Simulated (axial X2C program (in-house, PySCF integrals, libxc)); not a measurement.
# FrH⁻: from the spin-free to the two-component result

Computed with an in-house all-electron X2C program for linear molecules (integrals from PySCF). Spin-free means the one-electron spin-free X2C Hamiltonian; two-component (2c) means X2C with spin–orbit coupling and atomic mean-field two-electron Coulomb and Gaunt terms, so the difference of the two also holds small scalar two-electron terms. Basis: Fr dyall-acv3z [17s19p13d6f1g], H dyall-av3z [7s3p2d] (cores contracted in-house); Gaussian nuclei, density fitting, unrestricted open shells. Masses: Fr 223.020 u, H 1.008 u.

Spin-free state: M_S = 1/2, Λ = 0 (beyond evenly filled blocks: σα); fragments Fr + H- for PBE0, MP2, CCSD, CCSD(T), BHandHLYP; Fr- + H for HF.

```csv
level,Re (Å),ωe (cm⁻¹),De (eV),μ (D)
PBE0,2.679,708.4,1.343,3.94
HF,2.789,678.4,n/a,4.75
MP2,2.701,704.2,1.248,n/a
CCSD,2.739,672.1,1.195,n/a
CCSD(T),2.731,676.2,1.196,n/a
BHandHLYP,2.714,695.8,1.246,3.14
```

Correlated methods: 11 electrons correlated (number of frozen shells: Fr 5 s, 4 p, 3 d, 1 f; H none), 263 virtual spin orbitals or spinors in MP2, 89 natural virtuals in coupled cluster.

Dipoles are positive if H is the positive end and refer to the centre of mass.

Two-component determinant lowest at the distance of the search:

Ω = 1/2 (⟨Sz⟩ = 0.50, ⟨Lz⟩ = 0.00 at HF); fragments Fr + H- for PBE0, MP2, CCSD, CCSD(T), BHandHLYP; Fr- + H for HF.

```tsv
level	Re (Å)	ωe (cm⁻¹)	De (eV)	μ (D)
PBE0	2.665	715.3	1.356	3.98
HF	2.774	683.8	n/a	4.82
MP2	2.689	709.8	1.260	n/a
CCSD	2.726	677.5	1.206	n/a
CCSD(T)	2.719	681.4	1.207	n/a
BHandHLYP	2.699	702.8	1.260	3.14
```

Question: From the two tables, how do the constants change at the CCSD(T) level (2c against spin-free)?

Answer: At the CCSD(T) level Re decreases by 0.012 Å and ωe rises by 5.2 cm⁻¹; De changes by 0.011 eV.

One determinant describes the state; a PBE0 search over occupations chose it and may have missed a lower one. De is counted from the lowest determinant-based energies of the atoms at the same level, without counterpoise correction. De is not given where an atomic determinant may have missed its ground term or J level, or where the truncated virtual space spoils (T). Density functionals use the spin component along the axis (collinear). CCSD and (T) use frozen natural virtuals with an MP2 correction for the truncation; (T) itself is uncorrected, so its De runs slightly low. PBE0 can misorder states that lie within some tenths of an eV, so this need not be the ground state of the molecule. The nearest other spin-free determinant of the search, M_S = 1/2, Λ = 1, lies 0.31 eV up at the distance of the search. The highest occupied level of some functionals is positive through self-interaction error; at Hartree–Fock it is bound.

Run times: 10 timed runs behind this (inputs of 2 atoms) needed 5.5 to 32 s of wall time each (median 11 s), on one thread of Arm Neoverse V2. The hosts were shared with other jobs, which can slow a run.
